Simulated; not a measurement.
Results of a calculation; reference values are marked as such.
All-electron atom: Es58+ in [Kr] 4d5. Code: a radial shooting solver on a logarithmic mesh with Libxc functionals. Model: Dirac Kohn-Sham, BLYP, spin-unpolarised, spherical densities, finite nucleus; open shells fill j = l - 1/2 first; Fermi nuclear charge, rms radius 5.85 fm (estimated from 0.836 A^(1/3) + 0.57 fm).

Radial electron density D(r) = 4 pi r^2 rho(r):

r (bohr)  D(r) (e/bohr)
0.001487          54.55
0.001676          62.10
0.001875          69.77
0.002114          78.62
0.002384          88.05
0.002688          97.93
0.00303           108.1
0.003417          118.3
0.003852          128.2
0.004309          136.9
0.004858          145.2
0.005477          152.1
0.006176          157.2
0.006963          160.2
0.007851          160.8
0.008852          159.1
0.009901          155.8
0.01116           151.0
0.01259           145.8
0.01419           141.5
0.016             139.6
0.01804           141.1
0.02034           146.7
0.02275           155.5
0.02565           167.5
0.02892           179.9
0.03261           189.8
0.03677           194.3
0.04146           191.6
0.04674           182.3
0.05228           170.3
0.05895           158.6
0.06646           152.9
0.07494           156.1
0.08449           166.3
0.09526           177.1
0.1074            179.9
0.1201            169.7
0.1355            145.5
0.1527            114.9
0.1722            88.73
0.1942            74.59
0.2189            71.92
0.2468            72.93
0.2761            69.35
0.3113            57.19
0.3509            39.43
0.3957            22.28
0.4461            10.14
0.503             3.646
0.5672            1.016
0.6344           0.2398
0.7153          0.03824
0.8064         0.004374
0.9093        0.0003322

D(r) has 4 maxima, at r = 0.00760, 0.0374, 0.104, 0.245 bohr, and minima at 0.0163, 0.0675, 0.214 bohr, inside which lie 2.12, 10.88, 29.65 electrons.

Timing: the run behind this took 0.09 s on one thread (processor not recorded).
